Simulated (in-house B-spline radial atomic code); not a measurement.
Ionisation energies along the 34-electron series, configuration 1s2 2s2 2p6 3s2 3p6 3d10 4s2 4p1/2(2) 4p3/2(2), as differences of self-consistent energies. Dirac energy differences include first-order Breit, QED and recoil terms. NIST's values go from ground level to ground level; the uncertainty of those that are theory runs from under 0.1 % in few-electron ions to several per cent in heavy many-electron ones. Computed with a radial B-spline atomic code at the basis-set limit: Dirac-Hartree-Fock, jj configuration that fills j = l - 1/2 first, finite nuclei.

A number in brackets counts the electrons of a j subshell.

```tsv
ion	configuration after	ionisation energy (eV)	IE/(q+1)² (eV)	-ε less Coulomb ΔSCF (eV)	Breit and QED recoil part (eV)	tabulated value (eV)	computed minus tabulated (eV)
Yb36+	[Ar] 3d10 4s2 4p1/2(2) 4p3/2(1)	1616.9	1.1811	0.5067	-1.2972	1618	-1
Lu37+	[Ar] 3d10 4s2 4p1/2(2) 4p3/2(1)	1694.7	1.1736	0.50829	-1.3846	1696	-1
Hf38+	[Ar] 3d10 4s2 4p1/2(2) 4p3/2(1)	?	?	?	?	?	?
Ta39+	[Ar] 3d10 4s2 4p1/2(2) 4p3/2(1)	1855.6	1.1598	0.5115	-1.5709	1857	-1
W40+	[Ar] 3d10 4s2 4p1/2(2) 4p3/2(1)	1938.8	1.1534	0.51312	-1.6699	1940.6	-2
Re41+	[Ar] 3d10 4s2 4p1/2(2) 4p3/2(1)	2023.8	1.1473	0.51475	-1.7728	2025	-1
Os42+	[Ar] 3d10 4s2 4p1/2(2) 4p3/2(1)	2110.6	1.1415	0.51639	-1.8799	2112	-1
Ir43+	[Ar] 3d10 4s2 4p1/2(2) 4p3/2(1)	2199.3	1.136	0.51804	-1.9912	2201	-2
Pt44+	[Ar] 3d10 4s2 4p1/2(2) 4p3/2(1)	2289.8	1.1307	0.5197	-2.1067	2291	-1
Au45+	[Ar] 3d10 4s2 4p1/2(2) 4p3/2(1)	2382.1	1.1257	0.52136	-2.2265	2383	-1
Hg46+	[Ar] 3d10 4s2 4p1/2(2) 4p3/2(1)	2476.2	1.121	0.52304	-2.3507	2478	-2
Tl47+	[Ar] 3d10 4s2 4p1/2(2) 4p3/2(1)	2572.2	1.1164	0.52472	-2.4794	2574	-2
Pb48+	[Ar] 3d10 4s2 4p1/2(2) 4p3/2(1)	2670.1	1.1121	0.52642	-2.6128	2671	-1
Bi49+	[Ar] 3d10 4s2 4p1/2(2) 4p3/2(1)	2769.8	1.1079	0.52812	-2.7508	2771	-1
Po50+	[Ar] 3d10 4s2 4p1/2(2) 4p3/2(1)	?	?	?	?	?	?
At51+	[Ar] 3d10 4s2 4p1/2(2) 4p3/2(1)	2974.8	1.1001	0.53156	-3.0411	2977	-2
Rn52+	[Ar] 3d10 4s2 4p1/2(2) 4p3/2(1)	?	?	?	?	?	?
Fr53+	[Ar] 3d10 4s2 4p1/2(2) 4p3/2(1)	3187.3	1.093	0.53505	-3.351	3190	-3
Ra54+	[Ar] 3d10 4s2 4p1/2(2) 4p3/2(1)	3296.3	1.0897	0.53681	-3.5135	3298	-2
Ac55+	[Ar] 3d10 4s2 4p1/2(2) 4p3/2(1)	3407.3	1.0865	0.53858	-3.6812	3409	-2
```

(1) Fill in the row of Hf38+.

(2) Fill in the row of Po50+.

(3) Fill in the row of Rn52+.

Results:

(1) ionisation energy (eV): 1774.2; IE/(q+1)² (eV): 1.1665; -ε less Coulomb ΔSCF (eV): 0.50989; Breit and QED recoil part (eV): -1.4758; tabulated value (eV): 1776; computed minus tabulated (eV): -2.

(2) ionisation energy (eV): 2871.4; IE/(q+1)² (eV): 1.1039; -ε less Coulomb ΔSCF (eV): 0.52984; Breit and QED recoil part (eV): -2.8935; tabulated value (eV): 2873; computed minus tabulated (eV): -2.

(3) ionisation energy (eV): 3080.1; IE/(q+1)² (eV): 1.0965; -ε less Coulomb ΔSCF (eV): 0.5333; Breit and QED recoil part (eV): -3.1935; tabulated value (eV): 3082; computed minus tabulated (eV): -2.

Timing: 40 timed runs behind this needed 0.31 to 1 s of wall time each (median 0.5 s), on one thread (processor not recorded).
